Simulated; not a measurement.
A set of 12 reactions (isomerisation), with CCSD(T)/CBS values in kJ/mol:

```
                                                     reaction      ΔE
                        `C1N[SiH2][Se]1` → `N=C([SiH3])[SeH]`   149.6
`[NH]=[Ta]([NH2])([NH2])[OH]` → `[NH2][Ta]([NH2])([NH2])=[O]`   -48.2
                                            `BC(B)C` → `BBCC`    25.3
                     `C[Si](N)(N)[SiH3]` → `C[SiH](N)[SiH2]N`    25.4
                 `[SiH3]N=C=[CH][GeH3]` → `N=C=C[SiH2][GeH3]`    30.5
                    `C[B]([GeH3])[SeH]` → `B[CH2][GeH2][SeH]`    29.0
                                 `B[SiH2]N=C` → `NB1C[SiH2]1`  -129.8
                                    `BN(C=N)CF` → `N=CC(N)BF`   -52.9
                         `CC1[SiH2]B1Cl` → `B/C([SiH3])=C\Cl`    68.9
                    `CBN([SiH3])[SiH3]` → `CB(N)[SiH2][SiH3]`    84.9
                           `C1=CC=CCC=C1` → `C1=CC2(C=C1)CC2`    45.0
                        `NC[CH2][GeH3]` → `[CH3][GeH2][CH2]N`   -17.5
```

Gas-phase electronic energies from the program, PBE0-D4/def2-TZVP geometries. CBS: MP2 limit from def2 TZ/QZ plus the TZ coupled-cluster correction, frozen cores. Functionals use def2-TZVPP. B3LYP here is the variant with VWN-RPA as its local correlation; programs differ in this. def2 core potentials past Kr. For Ge, Se, Ta outer-core shells are correlated without core-valence functions, which leaves a few kJ/mol of doubt a bond. Scalar relativity is left out up to krypton. One conformer a species, not always the lowest.

(1) Give the mean, mean absolute and largest difference (level minus CCSD(T)/CBS, kJ/mol) for: PBE0-D4, ωB97M-V, r2SCAN, PBE0, B3LYP, HF/def2-TZVPP, MP2/def2-TZVPP, SCS-MP2/def2-TZVPP, CCSD/def2-TZVPP, HF/def2-QZVPP, MP2/def2-QZVPP, HF/CBS(def2), MP2/CBS(def2), CCSD/CBS(def2). (Estimate.)

The largest T1 diagnostic in the set is 0.020, for `[NH2][Ta]([NH2])([NH2])=[O]` (customary mark 0.02).

CCSD(T)/CBS is a level of theory with its own doubt, and the functionals carry their triple-zeta basis error, so these figures describe this set and don't rank the functionals.

Results:

(1) Computed: 
```csv
level,mean,mean absolute,largest
PBE0-D4,-4.4,10.5,-27.7
ωB97M-V,-1.6,3.1,-9.5
r2SCAN,-4.1,8.6,-19.7
PBE0,-4.9,11.0,-30.3
B3LYP,-3.1,6.8,-19.5
HF/def2-TZVPP,3.5,16.5,54.0
MP2/def2-TZVPP,0.6,6.8,12.6
SCS-MP2/def2-TZVPP,1.0,7.7,16.5
CCSD/def2-TZVPP,-0.2,3.2,9.5
HF/def2-QZVPP,3.9,17.0,55.1
MP2/def2-QZVPP,1.0,7.3,14.3
HF/CBS(def2),3.9,17.1,55.2
MP2/CBS(def2),1.0,7.6,15.9
CCSD/CBS(def2),0.3,2.7,5.0
```

Wall times of runs on species here (9 to 15 atoms): PBE0-D4/def2-TZVPP single point (24 runs), 1.4 to 9.5 s each on 2 to 4 threads, plus one NVIDIA H100 GPU for 5 of the runs; wB97M-V/def2-TZVPP single point (24 runs), 3.4 to 23 s each on 2 to 4 threads, plus one NVIDIA H100 GPU for 5 of the runs; PBE0-D4/def2-TZVP relaxation (24 runs), 14 to 83 s each on 2 to 4 threads, plus one NVIDIA H100 GPU for 5 of the runs; CCSD(T)/def2-TZVPP single point (24 runs), 4.1 s to 11 min each on 2 to 4 threads, plus one NVIDIA H100 GPU for 5 of the runs. They ran on various AMD EPYC, Arm Neoverse and Intel Xeon processors (where recorded). Some hosts and some GPUs were shared, so the times are rough. The program was a development build.
